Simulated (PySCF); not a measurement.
## Two-component Hartree-Fock for Ds⁶⁷⁺ (darmstadtium, charge +67)

Start: [Kr] 4d7; 4d3/2 filled at m_j = -3/2, -1/2, +1/2, +3/2; 4d5/2 filled at m_j = +1/2, +3/2, +5/2. Calculated with PySCF 2.14 in an uncontracted even-tempered set (15 s from 13 bohr⁻², ratio 2.8; 14 p from 17 bohr⁻², ratio 2.8; 9 d from 17 bohr⁻², ratio 2.8; 3 f from 68 bohr⁻², ratio 3): generalised Hartree-Fock with the X2C-1e Hamiltonian and a Gaussian nucleus; one run each with spin-orbit coupling (SO) switched off, then screened by Boettger's factors.

| spinor shell | electrons | ε, spin-free (eV) | ε, screened SO (eV) | weight of nominal j (screened SO) | rms radius, screened SO (bohr) |
| --- | --- | --- | --- | --- | --- |
| 1s1/2 | 2 | -187173.2 | -186894.1 | 1.000 | 0.0112 |
| 2s1/2 | 2 | -41193.0 | -41099.5 | 1.000 | 0.0460 |
| 2p1/2 | 2 | -32516.0 | -40039.3 | 1.000 | 0.0376 |
| 2p3/2 | 4 | -32516.0 | -30283.7 | 1.000 | 0.0498 |
| 3s1/2 | 2 | -13961.3 | -13928.1 | 1.000 | 0.118 |
| 3p1/2 | 2 | -11591.8 | -13440.0 | 1.000 | 0.111 |
| 3p3/2 | 4 | -11591.8 | -11010.1 | 1.000 | 0.134 |
| 3d3/2 | 4 | -10053.7 | -10303.6 | 1.000 | 0.114 |
| 3d5/2 | 6 | -10053.7 | -9866.0 | 1.000 | 0.120 |
| 4s1/2 | 2 | -6376.8 | -6364.5 | 1.000 | 0.245 |
| 4p1/2 | 2 | -5524.7 | -6152.4 | 1.000 | 0.240 |
| 4p3/2 | 4 | -5524.7 | -5322.6 | 1.000 | 0.279 |
| 4d3/2 | 4 | -4934.5 | -5015.6 | 0.999 | 0.261 |
| 4d5/2 | 3 | -4934.5 | -4869.9 | 0.999 | 0.271 |

```
   quantity     spin-free   screened SO
E (hartree)  -40860.44825  -41185.82487
        M_J           9/2           9/2
       ⟨J²⟩        24.750        24.751
       ⟨L²⟩        12.000        17.215
       ⟨S²⟩         3.750         2.851
```

Each row is a mean over spinors that exchange with the open shell spreads, by up to 34.984 eV (4p3/2).

Breit and QED terms are absent; they matter most for the inner s and p1/2 levels.

Densities and radii are taken from the X2C orbitals without a picture-change correction, which distorts them close to the nucleus.

Without spin-orbit coupling the j labels of p, d and f shells carry no meaning; the spin-free column gives the mean over the occupied spinors of each nl shell.

Time and hardware: of two timed runs behind this, the shorter took 10 s of wall time and the longer 21 s, on one thread of AMD EPYC 7R43. The hosts were shared, so the times are rough. Work shared with other runs, such as the integrals, isn't counted.
